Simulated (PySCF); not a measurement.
# Electric field gradients and quadrupole coupling constants

Compound: C6H8NPS.
Geometry (PBE0-D3(BJ)/def2-SVP, Å), atoms numbered from 1 in this order:
```xyz
17
C6H8NPS angstrom
C      3.2380    0.7974    0.4578
S      2.6953   -0.6665   -0.4369
C      0.9375   -0.5507   -0.4231
C      0.2340    0.5103    0.1721
N     -1.0843    0.6405    0.2122
C     -1.9244   -0.2389   -0.3196
C     -3.3863    0.0755   -0.1711
P     -1.4754   -1.7128   -1.1696
C      0.2459   -1.5905   -1.0505
H      2.9388    1.7257   -0.0500
H      2.8784    0.8004    1.4971
H      4.3353    0.7408    0.4656
H      0.7904    1.3197    0.6547
H     -3.6147    1.0425   -0.6463
H     -4.0241   -0.6988   -0.6205
H     -3.6438    0.1720    0.8954
H      0.8343   -2.3969   -1.5045
```

Field gradients from the PBE0/pcSseg-1 density (PySCF, non-relativistic), principal values in atomic units, ordered |Vxx| ≤ |Vyy| ≤ |Vzz|:

| atom | Vxx | Vyy | Vzz |
| --- | --- | --- | --- |
| S2 | 0.3644 | 2.4224 | -2.7868 |
| N5 | 0.3643 | 0.7665 | -1.1308 |

Find the asymmetry η = (Vxx − Vyy)/Vzz and the couplings χ = eQV/h (234.96 MHz × Q in barn × V in au), with Q(33S) = −0.0678 b, Q(14N) = 0.02044 b.

| atom | environment | nucleus | η | χzz (MHz) | χxx (MHz) | χyy (MHz) |
| --- | --- | --- | --- | --- | --- | --- |
| S2 | sulfide sulfur | 33S | 0.74 | 44.40 | -5.80 | -38.59 |
| N5 | pyridine-type nitrogen | 14N | 0.36 | -5.43 | 1.75 | 3.68 |

What is Vzz at S2 in SI units (1 au = 9.71736 × 10²¹ V/m²)?

-2.7868 au = -27.081 × 10²¹ V/m².

What couplings would deuterons (Q(2H) = 0.00286 b) have in place of the hydrogens, at this geometry?

```tsv
atom	bonded to	bond length (Å)	Vzz (au)	η	χzz (kHz)
H10	C1	1.100	0.2884	0.02	194
H11	C1	1.100	0.2883	0.03	194
H12	C1	1.099	0.2915	0.06	196
H13	C4	1.094	0.2949	0.09	198
H14	C7	1.101	0.2901	0.03	195
H15	C7	1.099	0.2904	0.05	195
H16	C7	1.101	0.2900	0.03	195
H17	C9	1.097	0.2950	0.08	198
```

The structure is a single PBE0-D3(BJ)/def2-SVP conformer in the gas phase; no vibrational or solvent corrections. With a basis this small, the couplings can be 20 % off.

Time and hardware: the PBE0/pcSseg-1 NMR shielding run behind this (17 atoms in its input) took 46 s of wall time on one thread of Intel Xeon 6975P-C, with a peak memory of 1.1 GiB. The host was shared, so the time is rough.
